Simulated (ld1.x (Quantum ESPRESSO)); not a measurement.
Pseudopotential generation for S: ultrasoft, PBE, scalar-relativistic.

- Element: S
- Generator: ld1.x (Quantum ESPRESSO) 7.5
- Type: ultrasoft
- Functional: PBE
- Relativity: scalar-relativistic
- Frozen core: [He]
- Valence charge: 14
- Reference configuration: 2s2 2p6 3s2 3p1 (charge +3)
- Partial waves: 2s (bound): rcut 0.65, rcutus 0.90 bohr; 3s (bound): rcut 0.65, rcutus 0.90 bohr; 2p (bound): rcut 0.60, rcutus 0.70 bohr; 3p (bound): rcut 0.60, rcutus 0.70 bohr
- Local potential: all-electron potential smoothed inside 0.70 bohr (lloc = -1)
- Core correction: a·sin(br)/r model core inside 0.70 bohr
- Augmentation charge: built from norm-conserving waves at rcut, not smoothed further

Is the overlap operator S = 1 + Σ q|β⟩⟨β| positive definite (Bessel basis up to 400 Ry)?

No: its lowest eigenvalue is -0.036, in the s channel, so the generalised eigenproblem breaks down once the basis is large enough.

Tests: 2s2 2p6 3s2 3p4; 2s2 2p6 3s2 3p3; 2s2 2p6 3s2 3p2; 2s2 2p6 3s2 3p0; 2s2 2p5 3s2 3p4; 2s2 2p6 3s1 3p5; 2s2 2p6 3s2 3p3.5. Which has the largest error in its energy relative to the reference configuration, and how large is it?

2s2 2p5 3s2 3p4, with -17355 meV (all-electron minus pseudo) on +105.59 eV.

A Bessel basis up to 400 Ry misses an occupied level by 1.38 Ry, so cutoffs and ghosts were not judged. Its overlap operator is not positive definite in a basis up to 400 Ry (lowest eigenvalue s -0.04), so the file is unfit for use: the generalised eigenproblem breaks down once the basis is large enough, and its test numbers describe a broken file. The potential misses its own reference levels by up to 9.0 eV, so it is not fit for use.

Run time: the calculation behind this needed 6.7 s of wall time on one thread (processor not recorded).
